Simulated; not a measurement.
Saddle point of CH7ClOSi, closed shell (CH₅ClSi ([CH3][SiH2][Cl]) + H₂O → SiH₃ClO ([OH][SiH2][Cl]) + CH₄; bonds formed: Si1–O7, C2–H6; bonds broken: Si1–C2, H6–O7), PBE0-D4/def2-TZVP structure:

Si1  (-0.449, 0.430, -0.750)
C2  (0.324, -1.005, 0.657)
H3  (-1.888, 0.687, -0.576)
H4  (0.439, 1.177, -1.669)
Cl5  (-0.675, -1.223, -2.105)
H6  (0.330, 0.280, 0.849)
O7  (-0.001, 1.540, 0.671)
H8  (0.693, -0.952, 1.695)
H9  (1.094, -1.479, 0.055)
H10  (-0.580, -1.611, 0.688)
H11  (0.714, 2.155, 0.485)
(Å)

Energies are electronic, without zero-point energy. Barriers and step energies count from the start structure reached by relaxing down the imaginary mode; all methods use the PBE0-D4 structures, on which another method's saddle can fall below an end. Basis: def2-TZVPP, with def2-QZVPP for the basis limit; cores frozen in the correlated methods. B3LYP uses VWN-RPA correlation. Extrapolation: Hartree–Fock as exp(−7.88 √X), correlation as X^−2.97.

| method | barrier (kcal/mol) | step energy (kcal/mol) |
| --- | --- | --- |
| SPW92 | 31.50 | -18.57 |
| PBE-D4 | 40.28 | -19.76 |
| BLYP-D4 | 45.10 | -22.32 |
| r2SCAN-D4 | 42.96 | -21.95 |
| B97M-V | ? | -22.35 |
| PBE0-D4 | 44.36 | -20.18 |
| B3LYP-D4 | 47.89 | -22.59 |
| r2SCAN0-D4 | ? | -21.82 |
| BHLYP-D4 | 52.70 | -23.38 |
| CAM-B3LYP-D4 | 48.17 | -23.02 |
| wB97X-V | 47.95 | -21.60 |
| wB97M-V | 46.89 | -21.18 |
| B2PLYP | ? | -23.06 |
| PBE-QIDH | 46.89 | -21.20 |
| RPA on PBE | 49.16 | -22.01 |
| HF | 65.91 | -26.01 |
| MP2 | 46.88 | -22.08 |
| CCSD | 52.12 | -22.23 |
| CCSD(T) | 49.29 | -21.80 |

Q: Fill in the withheld barriers. (An estimate is asked for; the value comes from the calculation.)

A: The calculation gives: B2PLYP 48.78; r2SCAN0-D4 45.81; B97M-V 48.09 kcal/mol. Each is the energy of the saddle less that of the start structure, by the same method.

For comparison, the barrier by CCSD(T) at an estimated basis limit (MP2 extrapolated from triple and quadruple zeta, plus CCSD(T) − MP2 in triple zeta) is 48.64 kcal/mol.

T1 diagnostic: at most 0.011.

Labels in which every atom is bracketed show which atoms are joined, not bond orders.

For scale, one of the runs: CCSD(T)/def2-TZVPP, 244 basis functions, launched by `dft run in.yaml --threads 4 --pin off --events-out ev --progress --plain --max-ram 9574MiB`. The run took 2.1 min on 4 CPU threads of an Intel Xeon (shared host), with 4.7 GiB of host memory at its peak.
